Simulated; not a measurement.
Consider the cleavage of the Si–Ge bond: `[SiH3][Ge]([Cl])([Cl])[Cl]` + `CS[Si]O` → `CS[Si]O[SiH3]` + `[Cl][GeH]([Cl])[Cl]`.

Gas-phase electronic energies from the program, PBE0-D4/def2-TZVP geometries. CCSD(T)/CBS adds triple-zeta CCSD(T) − MP2 to the extrapolated MP2 energy (def2 sets, frozen cores). This one scheme is used for every species. DFT in def2-TZVPP. B3LYP here is the variant with VWN-RPA as its local correlation; programs differ in this. For Ge outer-core shells are correlated without core-valence functions, which leaves a few kJ/mol of doubt a bond. Scalar relativity is left out up to krypton. One conformer a species, not always the lowest.

`[SiH3][Ge]([Cl])([Cl])[Cl]`:

Cartesian coordinates in Å:
```
Si -0.815 0.628 -0.836
Ge 0.651 -0.501 0.666
Cl -0.387 -1.960 1.845
Cl 2.218 -1.533 -0.369
Cl 1.590 0.855 2.033
H -1.850 1.300 -0.017
H -1.407 -0.396 -1.728
H -0.001 1.607 -1.595
```

`CS[Si]O`:

Z-matrix (Å, degrees):
```
C
S 1 1.813
H 1 1.089 2 109.1
H 1 1.089 2 109.1 3 -119.7
H 1 1.092 2 110.5 3 120.1
Si 2 2.146 1 99.6 3 -120.1
O 6 1.649 2 101.1 1 180.0
H 7 0.961 6 121.6 2 -0.0
```

`CS[Si]O[SiH3]`:

Z-matrix (Å, degrees):
```
C
S 1 1.812
H 1 1.089 2 108.7
H 1 1.088 2 110.3 3 -120.5
H 1 1.089 2 108.6 3 119.0
Si 2 2.139 1 108.5 3 119.6
O 6 1.654 2 101.9 1 -0.0
Si 7 1.647 6 140.1 2 -179.8
H 8 1.483 7 108.6 6 119.5
H 8 1.483 7 108.6 6 -121.2
H 8 1.486 7 110.4 6 -0.9
```

`[Cl][GeH]([Cl])[Cl]`:

```xyz
5

Cl   -1.813   -0.881   -0.518
Ge    0.022   -0.028    0.136
Cl    1.596   -0.828   -1.048
Cl   -0.061    2.072   -0.182
H     0.256   -0.335    1.611
```

| level | ΔE (kJ/mol) | difference from CCSD(T)/CBS |
| --- | --- | --- |
| PBE-D4 | -39.8 | 22.1 |
| r2SCAN-D4 | -57.2 | 4.7 |
| PBE0-D4 | -48.2 | 13.7 |
| B3LYP-D4 | -60.8 | 1.1 |
| ωB97X-V | -62.2 | -0.3 |
| ωB97M-V | -62.3 | -0.4 |
| B2PLYP | -66.2 | -4.3 |
| PBE | -40.5 | 21.4 |
| r2SCAN | -57.2 | 4.7 |
| PBE0 | -48.8 | 13.1 |
| B3LYP | -62.1 | -0.2 |
| HF/def2-TZVPP | -88.6 | -26.7 |
| MP2/def2-TZVPP | -67.1 | -5.2 |
| SCS-MP2/def2-TZVPP | -72.8 | -10.9 |
| CCSD/def2-TZVPP | -68.6 | -6.7 |
| CCSD(T)/def2-TZVPP | -65.5 | -3.6 |
| HF/def2-QZVPP | -91.2 | -29.3 |
| MP2/def2-QZVPP | -65.9 | -4.0 |
| SCS-MP2/def2-QZVPP | -72.0 | -10.1 |
| HF/CBS(def2) | -91.5 | -29.6 |
| MP2/CBS(def2) | -63.5 | -1.6 |
| CCSD/CBS(def2) | -65.0 | -3.1 |
| CCSD(T)/CBS | -61.9 | 0 |

Largest T1 diagnostic among the species: 0.014.

In def2-TZVPP, CCSD(T) changes the Hartree–Fock value by +23.2 kJ/mol (the triples alone add +3.1 kJ/mol) and MP2 changes it by +21.6 kJ/mol. From PBE to PBE0 (25 % exact exchange), in def2-TZVPP and without D4, ΔE moves by −8.4 kJ/mol.

CCSD(T)/CBS has its own doubt, a few kJ/mol and more with outer-core shells, so smaller differences from it don't rank the levels.

Wall-clock times of runs on species here (5 to 11 atoms): PBE-D4/def2-TZVPP single point (4 runs), 2 to 4 s each; r2SCAN-D4/def2-TZVPP single point (4 runs), 3.4 to 8 s each; wB97X-V/def2-TZVPP single point (4 runs), 6 to 13 s each; MP2/def2-QZVPP single point (3 runs), 20 to 27 s each; PBE0-D4/def2-TZVP relaxation (4 runs), 28 to 48 s each; PBE0-D4/def2-TZVP vibrational analysis (3 runs), 2.1 to 3 min each. They ran on 2 to 4 threads of AMD EPYC 7R13 or Intel Xeon Platinum 8488C (where recorded). Some hosts were shared, and the program was a development build.
